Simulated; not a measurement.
`[SiH3]C[O][SbH2]` + `[SH][GaH2]` → `[SiH3]C[S][GaH2]` + `[OH][SbH2]`  (substitution at a C–O bond)

Computed with an electronic-structure code on PBE0-D4/def2-TZVP structures; ΔE is electronic, products minus reactants. CBS: MP2 limit from def2 TZ/QZ plus the TZ coupled-cluster correction, frozen cores. DFT in def2-TZVPP. Elements past krypton have def2 core potentials. For Ga, Sb outer-core shells are correlated without core-valence functions, which leaves a few kJ/mol of doubt a bond. Scalar relativity is left out up to krypton. Each species was taken in one conformer, which may not be the lowest.

```json
{"level": "BLYP-D4", "ΔE (kJ/mol)": "-47.0"}
{"level": "r2SCAN-D4", "ΔE (kJ/mol)": "-51.9"}
{"level": "PBE", "ΔE (kJ/mol)": "-50.3"}
{"level": "MP2/def2-QZVPP", "ΔE (kJ/mol)": "-61.2"}
```

**Question.** What does CCSD(T)/CBS give? (Best estimate.)

**Answer.** The calculation gave: -55.8 kJ/mol. The listed levels differ from it by 8.8, 3.9, 5.5, -5.4 kJ/mol.

Largest T1 diagnostic among the species: 0.014.

Leaving LDA and LC-ωPBE aside and taking each functional with its dispersion term where it has one, the values, not all of them listed here, spread over 10.2 kJ/mol, from PBE-QIDH to CAM-B3LYP-D4. At CCSD(T), def2-SVP lies +24.4 kJ/mol from the extrapolated value and def2-TZVPP +5.0 kJ/mol.

CCSD(T)/CBS has its own doubt, a few kJ/mol and more with outer-core shells, so smaller differences from it don't rank the levels.

Wall times of runs on species here (5 to 11 atoms): BLYP-D4/def2-TZVPP single point (4 runs), 1 to 3.5 s each; PBE0-D4/def2-TZVP vibrational analysis (3 runs), 27 s to 2.3 min each. They ran on 2 to 4 threads of AMD EPYC 7R13 or Arm Neoverse V1 (where recorded). Some hosts were shared, so the times are rough. The program was a development build.
